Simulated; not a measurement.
Fr XL, configuration [Kr] 4d10 4f2.

Calculated with a radial shooting solver on a logarithmic mesh with Libxc functionals: Dirac Kohn-Sham, LB94 model potential, spin-unpolarised, spherical densities, finite nucleus; open shells fill j = l - 1/2 first; Fermi nuclear charge, rms radius 5.6951 fm.

Energy parts (hartree):
| part | energy |
|---|---|
| kinetic | 28107.5193 |
| electron-nucleus | -56971.6769 |
| Hartree | 5801.2165 |
(The LB94 potential has no energy functional, so no total or exchange-correlation energy is given.)

Orbitals (lengths in bohr, moments of r in powers of bohr; r(90%) holds 90 % of the orbital's charge):
| orbital | occ. | eigenvalue (hartree) | <r> | r(90%) |
|---|---|---|---|---|
| 1s1/2 | 2 | -3786.620 | 0.01479 | 0.0272 |
| 2s1/2 | 2 | -741.5960 | 0.06139 | 0.0967 |
| 2p1/2 | 2 | -716.9502 | 0.04999 | 0.0841 |
| 2p3/2 | 4 | -609.2820 | 0.05956 | 0.0968 |
| 3s1/2 | 2 | -227.7636 | 0.1589 | 0.234 |
| 3p1/2 | 2 | -216.4624 | 0.1496 | 0.226 |
| 3p3/2 | 4 | -191.7835 | 0.1664 | 0.248 |
| 3d3/2 | 4 | -173.3283 | 0.1440 | 0.223 |
| 3d5/2 | 6 | -168.1777 | 0.1490 | 0.230 |
| 4s1/2 | 2 | -94.63163 | 0.3325 | 0.473 |
| 4p1/2 | 2 | -89.62013 | 0.3290 | 0.474 |
| 4p3/2 | 4 | -82.39297 | 0.3575 | 0.512 |
| 4d3/2 | 4 | -74.30694 | 0.3478 | 0.509 |
| 4d5/2 | 6 | -72.84728 | 0.3558 | 0.520 |
| 4f5/2 | 2 | -62.96960 | 0.3277 | 0.492 |
| 4f7/2 | 0 | -62.54407 | 0.3312 | 0.496 |

The highest occupied level is 4f5/2 at -1713.5 eV. Summed over all electrons, <r^2> = 3.267 bohr^2, which gives a Langevin (diamagnetic) susceptibility term of -2.59 x 10^-6 cm^3/mol. For comparison, the ionisation energy in NIST's Atomic Spectra Database is 1740 eV (theoretical). In exact Kohn-Sham theory the highest level is minus the ionisation energy, but local and semilocal functionals leave it too shallow, through self-interaction and a potential that decays too fast; potentials with the right tail come closer. The electron density at the nucleus is 4.086e+06 e/bohr^3.

Beside tabulated values, note that spin-unpolarised runs miss the spin-polarisation part of the exchange energy of open shells.

Cost: the run behind this took 0.2 s of wall time on one thread (processor not recorded).
